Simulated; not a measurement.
```yaml
crystal:
  periodic: [false, false, false]
  atoms:
    - {symbol: C, position_ang: [6.150514, -1.069627, 2.493771]}
    - {symbol: C, position_ang: [5.542042, 0.100310, 1.722846]}
    - {symbol: C, position_ang: [5.572870, -0.072569, 0.206488]}
    - {symbol: Cl, position_ang: [4.575127, -1.557812, -0.261932]}
    - {symbol: C, position_ang: [5.201415, 1.143001, -0.651350]}
    - {symbol: C, position_ang: [3.878059, 1.896259, -0.473670]}
    - {symbol: Cl, position_ang: [3.851228, 2.835577, 1.095595]}
    - {symbol: C, position_ang: [2.578079, 1.098699, -0.576713]}
    - {symbol: C, position_ang: [2.376535, 0.405073, -1.923166]}
    - {symbol: Cl, position_ang: [2.394598, 1.634312, -3.278876]}
    - {symbol: C, position_ang: [1.136272, -0.494759, -1.980654]}
    - {symbol: C, position_ang: [-0.147674, -0.032467, -1.289054]}
    - {symbol: Cl, position_ang: [-0.701053, 1.567824, -1.974316]}
    - {symbol: C, position_ang: [-1.236673, -1.106155, -1.383676]}
    - {symbol: C, position_ang: [-2.452877, -0.918480, -0.465480]}
    - {symbol: Cl, position_ang: [-3.121226, -2.587739, -0.088612]}
    - {symbol: C, position_ang: [-3.550713, -0.023104, -1.035126]}
    - {symbol: C, position_ang: [-4.593085, 0.530775, -0.061496]}
    - {symbol: Cl, position_ang: [-3.734774, 1.491634, 1.249710]}
    - {symbol: C, position_ang: [-5.547818, -0.467681, 0.586239]}
    - {symbol: C, position_ang: [-6.687824, 0.163354, 1.379642]}
    - {symbol: C, position_ang: [-7.578598, -0.859257, 2.067816]}
    - {symbol: Cl, position_ang: [-7.715298, 1.197395, 0.264880]}
    - {symbol: H, position_ang: [7.207082, -1.243735, 2.199991]}
    - {symbol: H, position_ang: [5.590245, -2.006151, 2.301374]}
    - {symbol: H, position_ang: [6.132357, -0.876990, 3.584639]}
    - {symbol: H, position_ang: [4.502204, 0.294679, 2.055284]}
    - {symbol: H, position_ang: [6.096812, 1.038374, 1.944412]}
    - {symbol: H, position_ang: [6.595102, -0.377153, -0.099265]}
    - {symbol: H, position_ang: [5.261314, 0.844428, -1.720448]}
    - {symbol: H, position_ang: [6.018015, 1.883563, -0.508486]}
    - {symbol: H, position_ang: [3.852734, 2.684361, -1.251207]}
    - {symbol: H, position_ang: [1.736300, 1.797009, -0.395255]}
    - {symbol: H, position_ang: [2.548995, 0.318669, 0.213060]}
    - {symbol: H, position_ang: [3.247412, -0.238967, -2.145038]}
    - {symbol: H, position_ang: [0.923748, -0.750035, -3.039207]}
    - {symbol: H, position_ang: [1.429346, -1.444693, -1.478760]}
    - {symbol: H, position_ang: [0.053438, 0.187045, -0.220695]}
    - {symbol: H, position_ang: [-0.749487, -2.058371, -1.088791]}
    - {symbol: H, position_ang: [-1.559395, -1.232476, -2.438966]}
    - {symbol: H, position_ang: [-2.126408, -0.519828, 0.517217]}
    - {symbol: H, position_ang: [-3.039918, 0.843512, -1.502270]}
    - {symbol: H, position_ang: [-4.078641, -0.562828, -1.852159]}
    - {symbol: H, position_ang: [-5.197467, 1.290881, -0.596547]}
    - {symbol: H, position_ang: [-5.973008, -1.109258, -0.216739]}
    - {symbol: H, position_ang: [-4.986004, -1.146295, 1.261757]}
    - {symbol: H, position_ang: [-6.270732, 0.883342, 2.112591]}
    - {symbol: H, position_ang: [-8.022596, -1.559041, 1.330553]}
    - {symbol: H, position_ang: [-8.401249, -0.363918, 2.618012]}
    - {symbol: H, position_ang: [-6.979291, -1.450700, 2.792110]}
basis:
  gaussian: {orbitals: def2-SVP, fitting: {mean_field: def2-universal-jkfit}}
hamiltonian: {xc: {name: wB97M-V}}
scf: {omitted_lower_state_checks: [starts]}
```

```sh
$ dft run in.yaml --threads 2 --pin off --events-out ev --progress --plain --max-ram 32768MiB --backend cuda --devices 0, --max-vram 18GiB
```

Output, abridged:

```
Functional definition: wB97M-V
2582 factors; integrals over basis functions are off by at most 2.5e-1 eV
2582 factors; integrals over basis functions are off by at most 3.3e-7 eV
mean field evaluation 1: about -104632.0070 eV, gradient 5.9e1 eV
mean field evaluation 2: about -104637.2668 eV, gradient 4.0e1 eV
mean field evaluation 4: about -104640.9997 eV, gradient 2.2e0 eV
mean field evaluation 8: about -104641.0409 eV, gradient 9.3e-2 eV
mean field evaluation 16: about -104641.0409 eV, gradient 3.6e-5 eV
mean field -104641.04089980 eV, -3845.4873248227 hartree, gradient 3.6e-5 eV, S^2 0.000000; 0 other end points of the search recorded, 0 dependent functions left out
reference -104641.04098957 eV, -3845.4873281215 hartree; 121, 121 occupied and 364, 364 virtual orbitals, 2582 factors
Total energy: -104641.04098957 eV, -3845.4873281215 hartree
Checks for a lower state left out: starts
```

Run time 13 s (2 threads of AMD EPYC 7R13 on a shared host and a share (18 GiB) of an NVIDIA H100 80GB HBM3).
